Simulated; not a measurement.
Al II, configuration [He] 2s2 2p5 3s2 3d1 (not the ground configuration).

Calculated with a radial shooting solver on a logarithmic mesh with Libxc functionals: scalar-relativistic Kohn-Sham, TASK exchange with Perdew-Wang LDA correlation, spin-polarised, spherical densities, finite nucleus; open shells are filled with parallel spins first; meta-GGA in the generalised Kohn-Sham scheme; Fermi nuclear charge, rms radius 3.061 fm.

Energy parts (eV):
| part | energy |
|---|---|
| total | -6511.283 |
| kinetic | 6517.953 |
| electron-nucleus | -15278.401 |
| Hartree | 2720.089 |
| exchange-correlation | -470.925 |

Orbitals (lengths in bohr, moments of r in powers of bohr; r(max) is where P^2 peaks):
| orbital | occ. | eigenvalue (eV) | <1/r> | r(max) |
|---|---|---|---|---|
| 1s up | 1 | -1564.239 | 12.61 | 0.07839 |
| 1s down | 1 | -1562.133 | 12.63 | 0.07833 |
| 2s up | 1 | -144.8427 | 2.433 | 0.4880 |
| 2s down | 1 | -141.4306 | 2.414 | 0.4898 |
| 2p up | 3 | -105.5720 | 2.316 | 0.4163 |
| 2p down | 2 | -100.9327 | 2.289 | 0.4211 |
| 3s up | 1 | -21.1241 | 0.6181 | 1.863 |
| 3s down | 1 | -20.0816 | 0.6239 | 1.850 |
| 3d up | 1 | -4.2781 | 0.3299 | 2.892 |

The highest occupied level is 3d up at -4.278 eV. The electron density at the nucleus is 1513 e/bohr^3 (large components only). The density falls to 0.001 e/bohr^3 at r = 4.35 bohr.

Time and hardware: the run behind this took 0.66 s of wall time on one thread of Arm Neoverse V2. The host was shared, so the time is rough.
